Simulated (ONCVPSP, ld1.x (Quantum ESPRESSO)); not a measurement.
# Hardness and transferability of assorted potentials

Generated with ld1.x 7.5 (TM, RRKJ, ultrasoft, PAW), atompaw 4.2 or ONCVPSP 4.0.1. The cutoff is in Ry: for ld1.x and atompaw files where the sum of valence levels is converged to 10 mRy in a Bessel basis, for ONCV files where the hardest occupied wave has 1 mHa per electron of residual kinetic energy. The error is the largest all-electron minus pseudo excitation energy over each file’s own four to seven test configurations (ionisations up to +4, promotions, holes and added fractions of an electron), all of which were solved. The labels leave out finer settings (local radius, basis sizes, second energies), which also bear on the numbers. Spin-polarised tests are not counted. The rows are a selection from randomly drawn settings: files with unsolved tests, undetermined cutoffs or missed reference levels are left out.

A true bound ghost makes a file unfit for plane-wave use even where its test errors are small: the radial tests pick states by their node count and pass the ghost by.

```csv
element,potential,cutoff (Ry),largest error (meV),bound ghosts
B,"ONCV, LDA (Perdew-Zunger), scalar-relativistic, rc 1.50/3.90 (sp), local smoothed, core correction yes, reference 2s2 2p1, qcut 5.6/2.8, projectors 2/3",24,+852,none
C,"ONCV, LDA (Perdew-Wang 92), scalar-relativistic, rc 1.10/2.90/2.90 (spd), local smoothed, core correction yes, reference 2s1.5 2p2.5, qcut 5.8/3.7/3.7, projectors 2/2/1",35,+1872,none
F,"ONCV, PBE, non-relativistic, rc 0.60/1.10/0.90 (spd), local smoothed, core correction yes, reference 2s2 2p5, qcut 8.9/13.9/11.9, projectors 2/2/3",198,+263,none
K,"ONCV, LDA (Perdew-Zunger), scalar-relativistic, rc 2.10/2.05/2.20/2.25 (spdf), local smoothed, core correction yes, reference 3s2 3p6 4s1, qcut 5.2/5.7/4.6/4.8, projectors 2/2/2/2",22,+17,none
Rh,"ultrasoft, LDA (PZ), scalar-relativistic, rc 2.50/2.75/1.15 (spd), local smoothed, core correction yes, reference 4d7 5s0 5p0",80,-666,none
W,"ONCV, LDA (Perdew-Wang 92), fully relativistic, rc 2.50/1.20/2.25 (spd), local smoothed, core correction yes, reference 5p6 5d4.5 6s1.5, qcut 2.5/6.7/5.6, projectors 2/3/2",227,-28,"s, p3/2, d5/2, p1/2"
Re,"ONCV, PBEsol, non-relativistic, rc 2.15/1.85/2.35/1.95 (spdf), local smoothed, core correction yes, reference 5s2 5p6 5d5 6s2, qcut 7.1/8.1/6.1/5.5, projectors 2/2/3/1",36,-79,d
Fm,"ONCV, PBE, fully relativistic, rc 1.95/1.65/1.30/1.60 (spdf), local smoothed, core correction yes, reference 5d10 5f12 6s2 6p6 7s1, qcut 5/4.4/11.6/10.6, projectors 2/1/1/2",107,+51,"s, p3/2, p1/2"
```

Fill in the row for As: ONCV, PBE, scalar-relativistic, rc 1.15/1.05/0.60 (spd), local smoothed, core correction yes, reference 3s2 3p6 3d10 4s2 4p3, qcut 12.4/13/14.9, projectors 2/2/2.

cutoff 986 Ry, largest error +19 meV, bound ghosts: none.

Fill in the row for Bi: ONCV, PBEsol, scalar-relativistic, rc 1.55/1.85/1.15 (spd), local d, core correction yes, reference 5s2 5p6 5d10 6s2 6p1, qcut 9.5/6.8/8.1, projectors 2/2/0.

cutoff 60 Ry, largest error -12 meV, bound ghosts: none.

Timing: 10 timed runs behind this needed 2.8 to 10 s of wall time each (median 4.8 s), on one thread (processor not recorded).
